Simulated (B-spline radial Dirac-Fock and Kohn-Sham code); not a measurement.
## Photoemission from Lv at Al Kα (taken as 1486.9 eV), detector at θ = 90°, φ = 0°

System: neutral livermorium in the configuration [Rn] 5f14 6d10 7s2 7p4 (predicted ground configuration). Calculated with a B-spline atomic structure program, using Dirac-Hartree-Slater photoionisation with a Latter tail; cross sections with all multipoles, angular parameters from the dipole term and its interference with E2. Thresholds are orbital energies of the model. For linearly polarised light dσ/dΩ = σ/(4π) [1 + β P₂(cos θ) + (δ + γ cos²θ) sin θ cos φ], with θ from the polarisation vector and φ the angle between the beam and the projection of the electron momentum on the plane normal to the polarisation. The dipole factor is 1 + βP₂ and the non-dipole term is the rest of the bracket. Open shells are filled statistically over j.

Input file task.json (cfg lists n, l and occupation; rrms is the nuclear radius in fm):

```json
{"items": [{
  "Z": 116,
  "q": 0,
  "cfg": [[1, 0, 2], [2, 0, 2], [2, 1, 6], [3, 0, 2], [3, 1, 6], [3, 2, 10], [4, 0, 2], [4, 1, 6], [4, 2, 10], [4, 3, 14], [5, 0, 2], [5, 1, 6], [5, 2, 10], [5, 3, 14], [6, 0, 2], [6, 1, 6], [6, 2, 10], [7, 0, 2], [7, 1, 4]],
  "A": 293,
  "rrms": 6.1226,
  "do": "xps",
  "hv": [70.8, 79.0, 79.8, 103.0, 133.0, 143.0, 150, 200, 300, 504.0, 516.0, 738.0, 800, 1000, 1200.0, 1320.0, 1486.9, 1720.0, 1740.0, 2580.0, 2590.0, 2610.0, 2630.0, 3590.0, 4760.0, 6160.0, 7110.0, 9251.7, 15000]
}]}
```

Command: `python xray2_run.py task.json out`

| subshell | threshold (eV) | σ (kb) | β | γ | δ | dipole factor | non-dipole term | dσ/dΩ (kb/sr) |
| --- | --- | --- | --- | --- | --- | --- | --- | --- |
| 4f5/2 | 1231.8 | 929 | 0.39 | -0.06 | -0.012 | 0.806 | -0.012 | 58.7 |
| 4f7/2 | 1187.6 | 1190 | 0.39 | -0.06 | -0.018 | 0.807 | -0.018 | 74.6 |
| 5s | 953.0 | 14.5 | -0.25 | 0.24 | 0.036 | 1.123 | +0.036 | 1.34 |
| 5p1/2 | 838.1 | 8.47 | 0.16 | 0.15 | 0.054 | 0.919 | +0.054 | 0.656 |
| 5p3/2 | 557.7 | 55.7 | 0.38 | 0.31 | 0.064 | 0.811 | +0.064 | 3.88 |
| 5d3/2 | 386.5 | 62.3 | 0.27 | 0.23 | 0.065 | 0.866 | +0.065 | 4.62 |
| 5d5/2 | 347.6 | 102 | 0.97 | 0.31 | 0.025 | 0.516 | +0.025 | 4.39 |
| 5f5/2 | 142.0 | 126 | 0.89 | -0.03 | 0.007 | 0.553 | +0.007 | 5.60 |
| 5f7/2 | 133.0 | 161 | 0.96 | -0.05 | 0.011 | 0.522 | +0.011 | 6.85 |
| 6s | 198.6 | 4.37 | 0.07 | 0.52 | 0.023 | 0.967 | +0.023 | 0.344 |
| 6p1/2 | 154.0 | 2.28 | 0.03 | 0.73 | -0.019 | 0.987 | -0.019 | 0.176 |
| 6p3/2 | 88.55 | 13.5 | 0.63 | 0.38 | 0.023 | 0.686 | +0.023 | 0.765 |
| 6d3/2 | 34.56 | 10.8 | 0.48 | 0.25 | 0.022 | 0.759 | +0.022 | 0.669 |
| 6d5/2 | 28.50 | 16.3 | 1.14 | 0.26 | 0.003 | 0.429 | +0.003 | 0.562 |
| 7s | 24.31 | 0.773 | 0.13 | 0.57 | 0.020 | 0.933 | +0.020 | 0.0586 |
| 7p1/2 | 13.20 | 0.208 | 0.06 | 0.82 | -0.030 | 0.968 | -0.030 | 0.0156 |
| 7p3/2 | 5.92 | 0.788 | 0.66 | 0.38 | 0.018 | 0.669 | +0.018 | 0.0431 |
